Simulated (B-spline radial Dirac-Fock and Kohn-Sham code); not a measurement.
**Dipole and non-dipole photoemission parameters of Bk³⁺ 6p1/2**

System: berkelium as Bk³⁺ in the configuration [Rn] 5f8; threshold 66.39 eV (orbital energy of the model). Method: Dirac-Hartree-Slater photoionisation with a Latter tail; cross sections with all multipoles, angular parameters from the dipole term and its interference with E2. Computed with a radial B-spline solver.

```
hν (eV)  σ (kb)      β      γ       δ
     80     922  1.909  0.155  -0.006
   82.8     821  1.890  0.190  -0.007
    100     463  1.752  0.275  -0.008
    102     437  1.735  0.280  -0.008
    141     168  1.371  0.352  -0.005
    150     139  1.282  0.352  -0.003
    191    67.5  0.901  0.300   0.007
    239    36.3  0.551  0.195   0.022
    254    31.0  0.462  0.163   0.027
    312    18.7  0.190  0.065   0.040
    342    15.2  0.093  0.031   0.046
    470    8.12  0.022  0.041   0.053
    623    5.24  0.281  0.233   0.040
    888    3.39  0.758  0.521   0.015
   1130       ?      ?      ?       ?
 1253.6    2.30  1.159  0.666  -0.005
   1450    1.94  1.289  0.669  -0.010
   1620    1.71  1.374  0.650  -0.013
   1980    1.34  1.497  0.578  -0.016
   2420    1.04  1.587  0.469  -0.017
   2620   0.937  1.615  0.419  -0.017
   2800   0.856  1.635  0.376  -0.017
   4390   0.447  1.716  0.107  -0.015
   4600   0.416  1.720  0.086  -0.015
   5350   0.329  1.727  0.033  -0.015
   6000   0.273  1.728  0.011  -0.014
 9251.7   0.129  1.705  0.094  -0.013
  12000  0.0788  1.674  0.281  -0.010
```

**Question.** Give the values at 1130 eV.

**Answer.** σ = 2.58 kb, β = 1.051, γ = 0.643, δ = 0.000.
